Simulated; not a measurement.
The numbers below are computed, except where a source is named.
Species: Cr III. Configuration: [Ar] 3d3 4p1 (not the ground configuration). Level of theory: scalar-relativistic Kohn-Sham, PBE, spin-polarised, spherical densities, finite nucleus; open shells are filled with parallel spins first; Fermi nuclear charge, rms radius 3.6452 fm (a radial shooting solver on a logarithmic mesh with Libxc functionals).

Unscreened Slater integrals over Kohn-Sham orbitals (cm^-1). They are taken over the spin-up orbitals. Empty in this configuration: 4s.

F0(4p,4p): 66813
F2(4p,4p): 35687
F0(4p,3d): 84780
F2(4p,3d): 21303
G1(4p,3d): 8895.1
G3(4p,3d): 7725.2
F0(4p,3p): 86350
F2(4p,3p): 17994
G0(4p,3p): 4677.7
G2(4p,3p): 5456.8
F0(4p,3s): 86767
G1(4p,3s): 5515.6
F0(4p,4s): 71536
G1(4p,4s): 47610
F0(3d,3d): 180250
F2(3d,3d): 84298
F4(3d,3d): 52628
F0(3d,3p): 193850
F2(3d,3p): 92371
G1(3d,3p): 114700
G3(3d,3p): 69642
F0(3d,3s): 198530
G2(3d,3s): 87437
F0(3d,4s): 96618
G2(3d,4s): 12549
F0(3p,3p): 211090
F2(3p,3p): 106010
F0(3p,3s): 216540
G1(3p,3s): 143880
F0(3p,4s): 98774
G1(3p,4s): 7255.6
F0(3s,3s): 222540
F0(3s,4s): 99336
G0(3s,4s): 5190.6
F0(4s,4s): 77771

Derived for the open shells (J is the average intra-shell exchange parameter used in DFT+U). 3d: Racah B = F2/49 - 5 F4/441 = 1124 cm^-1, C = 35 F4/441 = 4177 cm^-1, C/B = 3.72, F4/F2 = 0.624, J = (F2 + F4)/14 = 9780 cm^-1. 4p: J = F2/5 = 7137 cm^-1.

Timing: the run behind this took 0.15 s on one thread (processor not recorded).
